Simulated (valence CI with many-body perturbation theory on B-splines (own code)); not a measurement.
**Hs57+: key properties**

Calculated by relativistic CI+MBPT: five valence electrons over a frozen Dirac-Fock core [Kr] 4d10, radial functions for each j: 7 s, 7 p, 7 d, 7 f, 4 g, 2 h, with the one-electron correlation potential Σ1, the two-electron term Σ2, the three-electron term Σ3, Breit, model QED; selected CI, second order for the rest, scaled by the run's own slope (own B-spline code, finite nucleus).

No measured spectrum was set against this ion. As an estimate, large intervals hold to a few tenths of a per cent, small ones and those within an open d or f shell to about a per cent. Among the levels kept, up to 950 cm⁻¹ of a level comes from second order outside the variational space, and about a tenth of that is noise between levels of different J, which matters for small intervals. Only levels of the ground parity were solved; by the run's estimate the other parity begins above the list, which can be wrong where configurations are misplaced. The start configuration was taken from a lighter ion of the sequence.

Levels are named by their leading jj configuration (3d3/2^4 stands for four electrons in 3d with j = 3/2), which in mixed levels can hold well under half, so a name can repeat and another be missing.

Rates and lifetimes use the calculated energies. Strong lines usually hold to 10 to 20 %, long lifetimes can be off by a factor of two.

What is the ground level?

(4f5/2^5) J=5/2, composition 34 % 4f5 4G° + 23 % 4f5 2F° + 14 % 4f5 6H°, g = 0.776.

What is the ionisation energy?

3483.3 eV.

How well does LS coupling describe the low levels?

Among the lowest 20 levels the leading LS term, summed over configurations, holds 30 % on average. For single configurations the figures are 30 % in LS and 95 % in jj coupling. Terms mix most in the J = 9/2 level at 45.39 eV, where the leading one holds 19 %.

Name the longest-lived excited levels whose lifetime is computed, and their main decay.

(4f5/2^4 4f7/2) J=11/2 at 39.06 eV lives 33.3 ms, mostly by M1 to (4f5/2^4 4f7/2) J=9/2. The lifetime of (4f5/2^4 4f7/2) J=15/2 is too uncertain to give, and may be longer. The lifetime of (4f5/2^3 4f7/2^2) J=21/2 is too uncertain to give, and may be longer.

The run behind this needed 6.2 min of wall time on one thread of Intel Xeon at 2.3 GHz. The host was shared with other jobs, which can slow a run.
